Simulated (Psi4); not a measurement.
C4H16Ga2N2, singlet, geometry from GFN2-xTB (such geometries of metal compounds can be far from the true shape); Psi4 with HF/3-21G.

Input for Psi4:
```
memory 2 GB

molecule {
0 1
  Ga    1.14900154   -0.00084733   -0.88425585
  Ga   -1.04245217    0.01549788    1.00755494
  N    -0.10422204    1.40964506   -0.13290902
  C    -0.98172425    1.97941191   -1.15432112
  C     0.56512796    2.46136838    0.63337210
  H    -1.76613749    2.60013032   -0.70014121
  H    -0.41263851    2.59003509   -1.86857291
  H    -1.46085443    1.16037663   -1.70226403
  H     1.18756398    3.08912486   -0.01832883
  H    -0.16504616    3.09921346    1.14933557
  H     1.20905695    1.99018046    1.38336372
  H     2.55278009    0.12239766   -0.23233722
  H     0.97080752   -0.12094583   -2.42291354
  N     0.04977109   -1.41713207    0.06989830
  C     0.82290467   -2.27051380    0.97286130
  C    -0.75306660   -2.21794577   -0.85318141
  H     0.16196460   -2.90356459    1.58000529
  H     1.51457474   -2.91365319    0.41234089
  H     1.40630292   -1.63056830    1.64313458
  H    -0.11579939   -2.85889677   -1.47763892
  H    -1.46929837   -2.84880154   -0.30920723
  H    -1.31364527   -1.54187053   -1.50839112
  H    -0.60135701    0.14592315    2.49052688
  H    -2.53959868   -0.09476306    0.60750610
}

set basis 3-21g
set basis_guess true

energy('scf')
print_variables()
```

The log (banner, timings and long lists left out):

```
  //>>>>>>>>>>>>>>>>>>>>>>>>>>>>>>>>>>>//
  //       Guess SCF, 3-21G Basis      //
  //<<<<<<<<<<<<<<<<<<<<<<<<<<<<<<<<<<<//

   => Loading Basis Set <=

    Name: 3-21G
    Role: ORBITAL
    Keyword: BASIS

         ---------------------------------------------------------
                           SCF Castup computation
         ---------------------------------------------------------
                                   SCF
               by Justin Turney, Rob Parrish, Andy Simmonett
                          and Daniel G. A. Smith
                              RHF Reference
         ---------------------------------------------------------

  ==> Geometry <==

    Molecular point group: c1
    Full point group: C1

    Geometry (in Angstrom), charge = 0, multiplicity = 1:

       Center              X                  Y                   Z               Mass
    ------------   -----------------  -----------------  -----------------  -----------------
         GA           1.142164110021    -0.001787478286    -0.892168134196    68.925573500000
         GA          -1.049289599979     0.014557731714     0.999642655804    68.925573500000
         N           -0.111059469979     1.408704911714    -0.140821304196    14.003074004430
         C           -0.988561679979     1.978471761714    -1.162233404196    12.000000000000
         C            0.558290530021     2.460428231714     0.625459815804    12.000000000000
         H           -1.772974919979     2.599190171714    -0.708053494196     1.007825032230
         H           -0.419475939979     2.589094941714    -1.876485194196     1.007825032230
         H           -1.467691859979     1.159436481714    -1.710176314196     1.007825032230
         H            1.180726550021     3.088184711714    -0.026241114196     1.007825032230
         H           -0.171883589979     3.098273311714     1.141423285804     1.007825032230
         H            1.202219520021     1.989240311714     1.375451435804     1.007825032230
         H            2.545942660021     0.121457511714    -0.240249504196     1.007825032230
         H            0.963970090021    -0.121885978286    -2.430825824196     1.007825032230
         N            0.042933660021    -1.418072218286     0.061986015804    14.003074004430
         C            0.816067240021    -2.271453948286     0.964949015804    12.000000000000
         C           -0.759904029979    -2.218885918286    -0.861093694196    12.000000000000
[...]
  @DF-RHF Final Energy: -4096.00924391634726
    Total Energy =                      -4096.0092439163472591
[...]
    Max angular momentum: 5

  Minimum eigenvalue in the overlap matrix is 9.2800584763E-03.
  Reciprocal condition number of the overlap matrix is 1.6593364685E-03.
    Using symmetric orthogonalization.

  ==> Pre-Iterations <==

  SCF Guess: Orbitals guess was supplied from a previous computation.

   -------------------------
    Irrep   Nso     Nmo
   -------------------------
     A        132     132
   -------------------------
    Total     132     132
   -------------------------

  ==> Iterations <==

                           Total Energy        Delta E     RMS |[F,P]|

   @DF-RHF iter   0: -4096.00924393314926   -4.09601e+03   8.04654e-08
   @DF-RHF iter   1: -4096.00924393329478   -1.45519e-10   3.14875e-08 DIIS
  Energy and wave function converged.

  ==> Post-Iterations <==

    Orbital Energies [Eh]
    ---------------------

    Doubly Occupied:

[...]
      58A     -0.375228

    Virtual:

[...]
    Final Occupation by Irrep:
              A
    DOCC [    58 ]
    NA   [    58 ]
    NB   [    58 ]

  @DF-RHF Final Energy: -4096.00924393329478

   => Energetics <=

    Nuclear Repulsion Energy =           1108.9343651868557572
    One-Electron Energy =               -7923.1112375556913321
    Two-Electron Energy =                2718.1676284355407915
    Total Energy =                      -4096.0092439332947833

Computation Completed

Properties will be evaluated at   0.000000,   0.000000,   0.000000 [a0]

Properties computed using the SCF density matrix

 Multipole Moments:

 ------------------------------------------------------------------------------------
     Multipole            Electronic (a.u.)      Nuclear  (a.u.)        Total (a.u.)
 ------------------------------------------------------------------------------------

 L = 1.  Multiply by 2.5417464519 to convert [e a0] to [Debye]
 Dipole X            :          1.3829795           -1.4988209           -0.1158414
 Dipole Y            :          0.1901598           -0.2060880           -0.0159282
 Dipole Z            :          1.6003849           -1.7344378           -0.1340529
 Magnitude           :                                                    0.1778852

 ------------------------------------------------------------------------------------

  Variable Map:
  ----------------------------------------------------------------------------
[...]
  Array Variable Map:
  ----------------------------------------------------------------------------
[...]
[...]
```
